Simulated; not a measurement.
`OC(F)([SiH3])S`, relaxed with RKS PBE-D4/def2-SVP in the Gaussian-basis code of the program from a rough embedded geometry. The force threshold is 0.03 eV/Å; the program also tests the step.

Total charge 0; spin multiplicity 1.

Start:

```xyz
10

O     1.115   -1.278   -0.668
C     0.053   -0.508   -0.307
F    -0.720   -0.431   -1.430
Si    0.318    1.209    0.302
S    -0.887   -1.397    0.960
H     0.733   -2.075   -1.157
H     1.036    2.053   -0.739
H    -0.913    1.917    0.650
H     1.267    1.219    1.528
H    -2.002   -0.710    0.861
```

```
        step  energy (eV)  largest force (eV/Å)  largest move (Å)
           1  -24569.3430                 2.424             0.000
           2  -24569.7190                 0.785             0.095
           3  -24569.7814                 0.249             0.080
4 (rejected)  -24569.7656                 1.104             0.176
           5  -24569.7931                 0.181             0.084
           6  -24569.7935                 0.188             0.093
           7  -24569.7955                 0.075             0.028
           8  -24569.7957                 0.030             0.012
           9  -24569.7958                 0.006             0.008
```

End:

```xyz
10

O     1.106   -1.152   -0.712
C    -0.029   -0.480   -0.337
F    -0.915   -0.346   -1.416
Si    0.431    1.284    0.296
S    -0.911   -1.471    0.988
H     0.853   -2.080   -0.915
H     1.103    2.054   -0.806
H    -0.847    1.966    0.687
H     1.345    1.157    1.478
H    -2.136   -0.932    0.738
```

It took 10 s on 4 threads of an Arm Neoverse V2 on a shared host, with 0.19 GiB of host memory at the peak.
